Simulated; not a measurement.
```yaml
crystal:
  periodic: [false, false, false]
  atoms:
    - {symbol: Ir, position_ang: [-0.324239, -0.689547, 0.067215]}
    - {symbol: O, position_ang: [3.321734, -1.143849, -0.063440]}
    - {symbol: O, position_ang: [-2.997495, 1.833396, -0.003775]}
basis:
  gaussian: {orbitals: def2-SVP, fitting: {mean_field: def2-universal-jkfit}}
total_charge: 1
hamiltonian: {xc: {name: PBE-QIDH}}
scf: {lower_state_search: full}
output: {forces: true}
```

```sh
$ dft run in.yaml --threads 4 --pin off --events-out ev --progress --plain --max-ram 3916MiB
```

It prints (some lines left out):

```
Functional definition: PBE-QIDH
381 factors; integrals over basis functions are off by at most 1.0e-1 eV
mean field evaluation 1: about -6747.2698 eV, gradient 1.4e2 eV
mean field evaluation 2: about -6747.2704 eV, gradient 1.4e2 eV
mean field evaluation 4: about -6655.9947 eV, gradient 2.4e2 eV
mean field evaluation 8: about -6877.4741 eV, gradient 2.8e1 eV
mean field evaluation 16: about -6885.5982 eV, gradient 1.4e0 eV
mean field evaluation 32: about -6885.5932 eV, gradient 2.4e0 eV
mean field evaluation 64: about -6885.6278 eV, gradient 3.2e-2 eV
mean field evaluation 96: about -6885.6273 eV, gradient 4.4e-1 eV
mean field evaluation 128: about -6885.6273 eV, gradient 8.0e-2 eV
mean field evaluation 160: about -6885.5912 eV, gradient 1.1e0 eV
mean field evaluation 192: about -6885.5978 eV, gradient 1.6e-2 eV
mean field evaluation 224: about -6885.6074 eV, gradient 7.8e-2 eV
mean field evaluation 256: about -6884.8719 eV, gradient 1.2e1 eV
mean field evaluation 288: about -6885.6270 eV, gradient 1.4e-2 eV
mean field evaluation 320: about -6885.5978 eV, gradient 1.1e-4 eV
mean field evaluation 352: about -6885.6257 eV, gradient 3.5e-3 eV
mean field evaluation 384: about -6885.6059 eV, gradient 7.5e-3 eV
mean field evaluation 416: about -6885.6199 eV, gradient 1.8e-2 eV
mean field evaluation 448: about -6885.6278 eV, gradient 8.3e-3 eV
mean field evaluation 480: about -6885.6059 eV, gradient 9.8e-5 eV
mean field -6885.62778945 eV, -253.0421540162 hartree, gradient 3.8e-10 eV, S^2 0.000000; 15 other end points of the search recorded, 0 dependent functions left out; unrestricted orbitals would lower it
2 core orbitals not correlated: weight in the atoms' cores, before any rotation towards them, 1.000 or more for the frozen orbitals, at most 0.000 for the correlated occupied ones
reference -6885.62780074 eV, -253.0421544310 hartree; 14, 14 occupied and 44, 44 virtual orbitals, 381 factors
second order -14.93967580 eV of doubles, -0.00000000 eV of singles
Total energy: -6890.60769267 eV, -253.2251620840 hartree
Atom 0 at    -0.324239    -0.689547     0.067215 Å, force     0.061214     0.130181    -0.012690 eV/Å
Atom 1 at     3.321734    -1.143849    -0.063440 Å, force    -0.212853     0.020773     0.008066 eV/Å
Atom 2 at    -2.997495     1.833396    -0.003775 Å, force     0.151639    -0.150954     0.004624 eV/Å
Dipole moment:    -0.059459    -0.126448     0.012326 e Å
```

In this input the geometry is stretched to more than twice its size. The calculation finished and met its thresholds. The result belongs to that input, not to the species as meant.

In the def2 sets Ir takes a core potential; there is no spin–orbit coupling. Correlated methods freeze 2 core orbitals; core or outer-core shells of Ir are correlated, in sets that lack core-valence functions. The restricted singlet is unstable: a solution with broken spin symmetry lies lower.

Cost: the calculation behind this (3 atoms in its input) took 31 s of wall time on 4 threads of Arm Neoverse V1. The host was shared, so the time is rough. The program was a development build.
